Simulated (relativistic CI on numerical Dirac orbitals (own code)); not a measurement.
**Electric-dipole lines of Bh81+**

Calculated at this level of theory: Dirac-Coulomb-Breit CI, separate exchange-only KLI orbitals for each configuration, model QED (radiative potential, 1s self-energy scaled to tabulated hydrogen-like ionisation energies), unscaled Slater integrals (own radial code, finite nucleus).

Configuration list (outside the closed core [Ne]): 3s²3p⁶3d⁸, 3s²3p⁵3d⁹, 3s²3p⁴3d¹⁰, 3s3p⁶3d⁹, 3p⁶3d¹⁰, 3s3p⁵3d¹⁰, 3s²3p⁶3d⁷4s, 3s²3p⁶3d⁷4p, 3s²3p⁴3d⁹4s, 3s²3p⁶3d⁷4d, 3s²3p⁵3d⁸4s, 3s²3p⁶3d⁷4f, 3s²3p⁴3d⁹4p, 3s²3p⁶3d⁶4s², 3s²3p⁵3d⁸4p, 3s²3p⁴3d⁹4d. Levels of other configurations are missing.

```csv
λ vac (nm),Lower,Upper,A (s⁻¹),E lower (eV),E upper (eV)
0.25949,3s²3p⁶3d⁸ ³F4 [1],3s²3p⁵3d⁸4s ³F°4 [102],6.03e+13,0.00,4778.05
0.25969,3s²3p⁶3d⁸ ³F4 [1],3s²3p⁵3d⁸4s ³D°3 [101],1.02e+14,0.00,4774.38
0.25976,3s²3p⁶3d⁸ ¹D2 [2],3s²3p⁶3d⁷4p ¹P°1 [111],1.90e+14,15.47,4788.49
0.25979,3s²3p⁶3d⁸ ¹G4 [6],3s²3p⁶3d⁷4p ³F°4 [195],9.27e+13,407.03,5179.53
0.25979,3s²3p⁶3d⁸ ¹D2 [2],3s²3p⁵3d⁸4s ³D°3 [109],1.12e+14,15.47,4787.91
0.25987,3s²3p⁶3d⁸ ³F3 [4],3s²3p⁵3d⁸4s ³G°4 [171],1.45e+14,385.40,5156.33
0.26004,3s²3p⁶3d⁸ ³F3 [4],3s²3p⁶3d⁷4p ³F°3 [169],1.02e+14,385.40,5153.21
0.26009,3s²3p⁶3d⁸ ³F4 [1],3s²3p⁵3d⁸4s ³G°5 [96],1.45e+14,0.00,4767.05
0.26012,3s²3p⁶3d⁸ ¹D2 [2],3s²3p⁵3d⁸4s ¹D°2 [105],1.23e+14,15.47,4781.94
0.26018,3s²3p⁶3d⁸ ³F4 [1],3s²3p⁶3d⁷4p ³F°4 [95],1.26e+14,0.00,4765.41
0.26018,3s²3p⁶3d⁸ ¹G4 [6],3s²3p⁶3d⁷4p ¹H°5 [186],7.38e+13,407.03,5172.44
0.26057,3s²3p⁶3d⁸ ³F4 [1],3s²3p⁶3d⁷4p ³G°5 [93],4.22e+13,0.00,4758.15
0.28204,3s²3p⁶3d⁸ ³F4 [1],3s²3p⁶3d⁷4p ³G°5 [69],6.82e+13,0.00,4395.92
0.28284,3s²3p⁶3d⁸ ¹G4 [6],3s²3p⁶3d⁷4p ¹G°4 [112],8.12e+13,407.03,4790.57
0.28290,3s²3p⁶3d⁸ ³F4 [1],3s²3p⁶3d⁷4p ⁵D°4 [63],5.45e+13,0.00,4382.69
0.44713,3s²3p⁶3d⁸ ³F2 [8],3s²3p⁵3d⁹ ³D°1 [23],1.23e+14,782.36,3555.23
0.44876,3s²3p⁶3d⁸ ³F3 [4],3s²3p⁵3d⁹ ³F°3 [21],3.90e+13,385.40,3148.23
0.44967,3s²3p⁵3d⁹ ³F°3 [16],3s²3p⁴3d¹⁰ ¹D2 [41],1.49e+14,1410.36,4167.58
0.45022,3s²3p⁶3d⁸ ³F3 [4],3s²3p⁵3d⁹ ³P°2 [20],4.59e+13,385.40,3139.25
0.45230,3s²3p⁶3d⁸ ¹G4 [6],3s²3p⁵3d⁹ ³F°3 [21],9.83e+13,407.03,3148.23
0.45284,3s²3p⁶3d⁸ ³P2 [5],3s²3p⁵3d⁹ ³P°2 [20],5.44e+13,401.34,3139.25
0.45664,3s²3p⁶3d⁸ ³F2 [8],3s²3p⁵3d⁹ ³F°2 [22],6.89e+13,782.36,3497.50
0.47913,3s²3p⁵3d⁹ ¹D°2 [11],3s3p⁶3d⁹ ¹D2 [25],6.18e+13,1003.45,3591.15
0.47993,3s²3p⁵3d⁹ ³F°4 [10],3s3p⁶3d⁹ ³D3 [24],1.07e+14,986.71,3570.11
0.48451,3s²3p⁵3d⁹ ³F°3 [16],3s3p⁶3d⁹ ³D2 [33],7.76e+13,1410.36,3969.34
0.48796,3s²3p⁵3d⁹ ³D°3 [12],3s3p⁶3d⁹ ³D3 [24],4.41e+13,1029.23,3570.11
1.1664,3s²3p⁶3d⁷4p ³F°4 [34],3s²3p⁵3d⁸4p ³D3 [158],3.09e+13,3982.47,5045.40
1.1780,3s²3p⁶3d⁷4p ³G°5 [35],3s²3p⁶3d⁷4d ³F4 [156],1.45e+13,3984.85,5037.31
1.1906,3s²3p⁶3d⁷4s ⁵F5 [26],3s²3p⁵3d⁸4s ³F°4 [126],1.36e+13,3798.25,4839.65
1.1957,3s²3p⁶3d⁷4p ³G°5 [35],3s²3p⁶3d⁷4d ³G5 [154],1.63e+13,3984.85,5021.79
1.1968,3s²3p⁶3d⁷4p ³D°2 [37],3s²3p⁶3d⁷4d ³F3 [157],2.08e+13,4007.16,5043.09
1.1999,3s²3p⁶3d⁷4p ³F°3 [39],3s²3p⁶3d⁷4d ³G4 [161],2.04e+13,4020.81,5054.06
1.2046,3s²3p⁶3d⁸ ³F4 [1],3s²3p⁵3d⁹ ³D°3 [12],1.02e+13,0.00,1029.23
1.2047,3s²3p⁶3d⁷4p ³G°5 [35],3s²3p⁶3d⁷4d ³H6 [152],1.86e+13,3984.85,5014.01
1.2269,3s²3p⁶3d⁸ ³F3 [4],3s²3p⁵3d⁹ ³D°2 [14],5.67e+12,385.40,1395.94
1.2357,3s²3p⁶3d⁸ ¹G4 [6],3s²3p⁵3d⁹ ³F°3 [16],6.25e+12,407.03,1410.36
1.2390,3s²3p⁶3d⁷4s ⁵F5 [26],3s²3p⁵3d⁸4s ⁵F°5 [118],1.38e+13,3798.25,4798.92
1.2426,3s²3p⁵3d⁹ ³D°3 [12],3s²3p⁴3d¹⁰ ³P2 [18],1.10e+13,1029.23,2027.03
1.2549,3s²3p⁶3d⁸ ¹D2 [2],3s²3p⁵3d⁹ ¹D°2 [11],5.50e+12,15.47,1003.45
1.2565,3s²3p⁶3d⁸ ³F4 [1],3s²3p⁵3d⁹ ³F°4 [10],2.39e+12,0.00,986.71
1.2739,3s²3p⁶3d⁷4s ³D3 [30],3s²3p⁶3d⁷4p ³F°4 [121],1.21e+13,3836.02,4809.29
1.2759,3s²3p⁶3d⁷4s ⁵F5 [26],3s²3p⁶3d⁷4p ⁵G°6 [97],1.53e+13,3798.25,4769.98
1.2797,3s²3p⁶3d⁷4s ⁵F4 [42],3s²3p⁶3d⁷4p ⁵G°5 [170],1.44e+13,4187.29,5156.12
1.2821,3s²3p⁶3d⁷4s ⁵F5 [44],3s²3p⁶3d⁷4p ⁵G°6 [177],1.38e+13,4195.27,5162.29
1.2844,3s²3p⁶3d⁷4s ³H6 [48],3s²3p⁶3d⁷4p ³I°7 [190],1.58e+13,4207.76,5173.05
```

Terms are leading LS components. Brackets give the number of a level in order of energy, since labels repeat. The list gives strong lines, with weight on those to low levels, without lines whose two gauges differ by over a factor of 2.5, among the lowest 200 of 1385 levels, so that lines to higher ones, which can be the strongest, are missing. Levels whose partners in the same complex of configurations lie outside the list can be far off, and so can their lines. Rates are taken at the computed energies, electric ones in the length gauge.

At this charge energies of transitions that change n are usually good to better than 1 %, and those within a shell (Δn = 0) to a few per cent.

LS names give the leading component of a level, which can be under half, so a name can repeat, a term be missing and a line seem to break the LS rules.

Time and hardware: the calculation behind this took 1.1 s on one thread (processor not recorded).
